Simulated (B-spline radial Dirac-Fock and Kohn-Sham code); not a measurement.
**The Pm-like isoelectronic sequence (61 electrons), Z = 88 to 95**

These are calculated numbers from a radial finite-basis atomic code; the model is Dirac-Fock energy differences between relaxed states, corrected for Breit and QED terms. Binding energies in eV, tabulated ground configurations ([Kr] 4d10 4f14 5s1 throughout). Electron correlation is not included.

| ion | 2p3/2 | 4d3/2 | 4d5/2 | 4f7/2 | outermost level | NIST ionisation energy |
| --- | --- | --- | --- | --- | --- | --- |
| Ra²⁷⁺ | 16200.8 | 1343.8 | 1309.2 | 981.8 | 873.7 (5s) | 900 ± 40 |
| Ac²⁸⁺ | ? | ? | ? | ? | ? | ? |
| Th²⁹⁺ | 17136.1 | 1492.7 | 1453.5 | 1110.3 | 978.4 (5s) | 1010 ± 50 |
| Pa³⁰⁺ | 17614.6 | 1570.0 | 1528.3 | 1177.2 | 1033.0 (5s) | 1060 ± 50 |
| U³¹⁺ | 18100.5 | 1649.2 | 1604.8 | 1245.7 | 1089.1 (5s) | 1110 ± 60 |
| Np³²⁺ | 18593.7 | 1730.2 | 1683.1 | 1316.0 | 1146.8 (5s) | 1170 ± 60 |
| Pu³³⁺ | 19094.3 | 1813.2 | 1763.2 | 1388.0 | 1206.0 (5s) | 1220 ± 60 |
| Am³⁴⁺ | 19602.2 | 1898.0 | 1845.0 | 1461.7 | 1266.8 (5s) | 1280 ± 60 |

Q: Fill in the row of Ac²⁸⁺.

A: 2p3/2 16664.8, 4d3/2 1417.3, 4d5/2 1380.5, 4f7/2 1045.2, outermost 925.3 (5s), NIST 950 ± 50 eV.

NIST's values are for the lowest levels; a dash marks a value that is missing or belongs to another shell. Their kind here: theoretical.
